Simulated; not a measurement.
The gradient vanishes at this geometry of C5H10Si.

```xyz
16

C     -0.6006     1.3971     0.2090
Si     0.6423     0.0324     0.6878
C     -0.5033    -1.4282     0.2513
C     -1.6721    -0.7361    -0.4122
C     -1.7184     0.6067    -0.4322
C      2.2211     0.0714    -0.3388
H     -0.1788     2.1436    -0.4847
H     -0.9618     1.9664     1.0823
H      1.0041     0.0667     2.1443
H     -0.8254    -1.9947     1.1415
H     -0.0305    -2.1643    -0.4203
H     -2.4718    -1.3321    -0.8640
H     -2.5567     1.1326    -0.9008
H      2.8633    -0.7922    -0.1114
H      2.8022     0.9836    -0.1380
H      1.9867     0.0473    -1.4136
```
Charge 0, spin multiplicity 1.

Task: A frequency calculation with PBE/def2-TZVP, restricted as run follows. What does it show?

Result: Minimum. Modes (cm⁻¹): 43, 159, 184, 221, 362, 429 (the lowest ones).
